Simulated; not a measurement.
Ionisation of neutral mendelevium, [Rn] 5f13 7s2, to [Rn] 5f13 7s1 as the strength of local exchange is varied. Method: Dirac Kohn-Sham, Slater X-alpha exchange (alpha = 2/3 is LDA exchange), no correlation, spin-unpolarised, spherical densities, finite nucleus; open shells are shared between the two j in proportion to 2j + 1; Fermi nuclear charge, rms radius 5.89 fm (estimated from 0.836 A^(1/3) + 0.57 fm); computed with a radial shooting solver on a logarithmic mesh with Libxc functionals.

| alpha | E(Md) (hartree) | exchange (hartree) | IE (eV) | -e of the level emptied (eV) | <r> of it (bohr) |
|---|---|---|---|---|---|
| 0.667 | -35783.1782 | -543.7852 | 6.169 | 3.436 (7s1/2) | 3.862 |
| 0.71 | -35818.2533 | -579.4529 | 6.398 | 3.643 (7s1/2) | 3.816 |
| 0.747 | -35848.4639 | -610.2024 | 6.600 | 3.826 (7s1/2) | 3.776 |
| 0.791 | -35884.4255 | -646.8398 | 6.844 | 4.049 (7s1/2) | 3.731 |
| 0.822 | -35909.7853 | -672.6985 | 7.018 | 4.209 (7s1/2) | 3.699 |
| 0.948 | -36013.0579 | -778.1920 | 7.752 | 4.889 (7s1/2) | 3.577 |

NIST Atomic Spectra Database: 6.6 +/- 0.07 eV (semi-empirical). The Delta-SCF value meets it near alpha = 0.74. Spin polarisation and multiplet splitting are left out, so open shells lie too high by an amount that depends on their filling. Sharing an open shell by 2j + 1 raises it above the true ground level by a part of the spin-orbit splitting, which enters the differences from NIST.

Beside tabulated values, note that spin-unpolarised runs miss the spin-polarisation part of the exchange energy of open shells.

Cost: 12 timed runs behind this took 0.27 to 0.31 s of wall time each (median 0.29 s), on one thread (processor not recorded).
